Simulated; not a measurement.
`[CH3][In]([NH2])[TeH]` + NH₃ → `[CH3][In]([NH2])[NH2]` + H₂Te  (ligand exchange at the In–Te bond)

Calculated with an electronic-structure code (gas phase, PBE0-D4/def2-TZVP geometries, no zero-point term in ΔE). CCSD(T)/CBS is the MP2 limit (def2-TZVPP, def2-QZVPP) plus CCSD(T) − MP2 in def2-TZVPP, frozen cores. This one scheme is used for every species. Functionals use def2-TZVPP. def2 core potentials past Kr. For In, Te outer-core shells are correlated without core-valence functions, which leaves a few kJ/mol of doubt a bond. One conformer a species, not always the lowest.

`[CH3][In]([NH2])[TeH]`:

Z-matrix (Å, degrees):
```
C
In 1 2.142
H 1 1.090 2 109.5
H 1 1.090 2 110.4 3 120.5
H 1 1.091 2 109.5 3 -119.1
N 2 2.017 1 122.4 3 -120.9
Te 2 2.702 1 124.3 3 54.2
H 6 1.008 2 120.6 1 -165.6
H 6 1.008 2 120.2 1 -22.0
H 7 1.658 2 90.2 1 1.9
```

NH₃:

```xyz
4

N     0.135   -0.243   -0.044
H    -0.764   -0.223   -0.510
H    -0.037   -0.081    0.941
H     0.665    0.548   -0.387
```

`[CH3][In]([NH2])[NH2]`:

Cartesian coordinates in Å:
```
C -1.720 -0.041 0.971
In 0.147 0.019 -0.072
N 1.886 -0.665 0.708
N 0.425 1.025 -1.808
H -2.327 0.825 0.709
H -1.551 -0.048 2.048
H -2.268 -0.945 0.699
H 1.864 -1.371 1.427
H 2.671 -0.832 0.098
H -0.364 1.206 -2.409
H 1.237 0.827 -2.372
```

H₂Te:

Z-matrix (Å, degrees):
```
Te
H 1 1.656
H 1 1.656 2 90.4
```

CCSD(T)/CBS gives +30.4 kcal/mol.

Task: Another level gave +31.0 kcal/mol. Which?
A. RPA@PBE/def2-TZVPP
B. PBE0/def2-TZVPP
C. revPBE-D4/def2-TZVPP
D. BLYP/def2-TZVPP

Result: B. PBE0 31.0, revPBE-D4 29.6, BLYP 28.1, RPA@PBE/def2-TZVPP 27.0 kcal/mol.

Task: What do rigid-rotor, harmonic-oscillator terms from PBE0-D4/def2-TZVP frequencies (298.15 K, 1 bar) make of the CCSD(T)/CBS value? (Estimate.)

Result: the program gave: ΔZPE = -3.0 kcal/mol, ΔH = +27.1 kcal/mol, ΔS = 8 J/(mol·K), ΔG = +26.6 kcal/mol. Modes under 50 cm⁻¹ make the entropy rough.

Largest T1 diagnostic among the species: 0.013.

From BLYP to BHLYP (50 % exact exchange), in def2-TZVPP and without D4, ΔE moves by +2.1 kcal/mol. Leaving LDA and LC-ωPBE aside and taking each functional with its dispersion term where it has one, the values, not all of them listed here, spread over 3.4 kcal/mol, from CAM-B3LYP-D4 to r2SCAN0-D4. LDA lies −0.7 kcal/mol from PBE without D4.

CCSD(T)/CBS has its own doubt, a few kJ/mol and more with outer-core shells, so smaller differences from it don't rank the levels.

Wall times of runs on species here (3 to 11 atoms): revPBE-D4/def2-TZVPP single point (4 runs), 0.3 to 5.5 s each on 2 to 4 threads; PBE-D4/def2-TZVPP single point (4 runs), 0.3 to 7.5 s each on 2 to 4 threads; B3LYP-D4/def2-TZVPP single point (4 runs), 0.35 to 12 s each on 2 to 4 threads; CCSD(T)/def2-QZVPP single point (2 runs), 3 to 10 s each on 2 threads; PBE0-D4/def2-TZVP relaxation (4 runs), 1.4 to 85 s each on 2 to 4 threads, plus one NVIDIA H100 GPU for one of the runs; PBE0-D4/def2-TZVP vibrational analysis (4 runs), 1.5 s to 3.9 min each on 2 to 4 threads, plus one NVIDIA H100 GPU for one of the runs. The processor was AMD EPYC 7R13 (where recorded). Some hosts and some GPUs were shared, so the times are rough. The program was a development build.
